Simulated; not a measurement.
`F/C=C/C(F)(F)F` + H₂ → `F/C=C/C(F)F` + H–F at 298.15 K and 1 bar (hydrogenolysis of a C–F bond).

Calculated with an electronic-structure code (gas phase, PBE0-D4/def2-TZVP geometries, no zero-point term in ΔE). CBS: MP2 limit from def2 TZ/QZ plus the TZ coupled-cluster correction, frozen cores. This one scheme is used for every species. Double bonds are as drawn, so ΔE can hold a change between cis and trans. Each species was taken in one conformer, which may not be the lowest.

```json
{"species": "`F/C=C/C(F)(F)F`", "CCSD(T)/CBS energy (Eh)": "-514.50049", "H − E (kJ/mol)": "150.9", "S (J/(mol·K))": "337.5"}
{"species": "H₂", "CCSD(T)/CBS energy (Eh)": "-1.17544", "H − E (kJ/mol)": "35.1", "S (J/(mol·K))": "130.4"}
{"species": "`F/C=C/C(F)F`", "CCSD(T)/CBS energy (Eh)": "-415.29931", "H − E (kJ/mol)": "171.0", "S (J/(mol·K))": "323.2"}
{"species": "H–F", "CCSD(T)/CBS energy (Eh)": "-100.39570", "H − E (kJ/mol)": "33.5", "S (J/(mol·K))": "173.6"}
```

H − E and S are ideal-gas, rigid-rotor, harmonic terms from PBE0-D4/def2-TZVP, for one conformer and one mirror image of each species. For small species the MP2-based limit differs from directly extrapolated CCSD(T) by up to some mEh (0.8 for H₂); such offsets cancel only in part. 1 Eh = 2625.50 kJ/mol, R = 8.31446 J/(mol·K).

Q: By hand: ΔE, ΔH, ΔS and ΔG.

A: ΔE = (-415.29931) + (-100.39570) − (-514.50049) − (-1.17544) = -0.01908 Eh = -50.1 kJ/mol. Δ(H − E) = 171.0 + 33.5 − 150.9 − 35.1 = 18.5, so ΔH = -31.6 kJ/mol. ΔS = 323.2 + 173.6 − 337.5 − 130.4 = 28.9 J/(mol·K). ΔG = -31.6 − 298.15 × (28.9)/1000 = -40.2 kJ/mol.

Q: By hand: the equilibrium constant, and the temperature at which ΔG would vanish if ΔH and ΔS stayed fixed.

A: log₁₀ K = −ΔG/(RT ln 10) = 7.0. ΔH and −TΔS have one sign here, so there is no such temperature.

ΔH outweighs TΔS. A doubt of 5 kJ/mol in ΔE shifts log₁₀ K by 0.9 here. Other conformers and mirror images would add mixing entropy, several J/(mol·K) or more a flexible species. These are equilibria of isolated gas molecules and say nothing of rates. Largest T1 diagnostic: 0.012 (customary marks: 0.02 for closed shells, 0.045 for open ones).

Wall-clock times of runs on species here (2 to 9 atoms): PBE0-D4/def2-TZVP relaxation (4 runs), 0.15 to 17 s each on 2 to 4 threads, plus one NVIDIA H100 GPU for one of the runs; PBE0-D4/def2-TZVP vibrational analysis (4 runs), 0.15 to 81 s each on 2 to 4 threads, plus one NVIDIA H100 GPU for one of the runs. The processor was Arm Neoverse V2 (where recorded). Some hosts and some GPUs were shared with other jobs. The program was a development build.
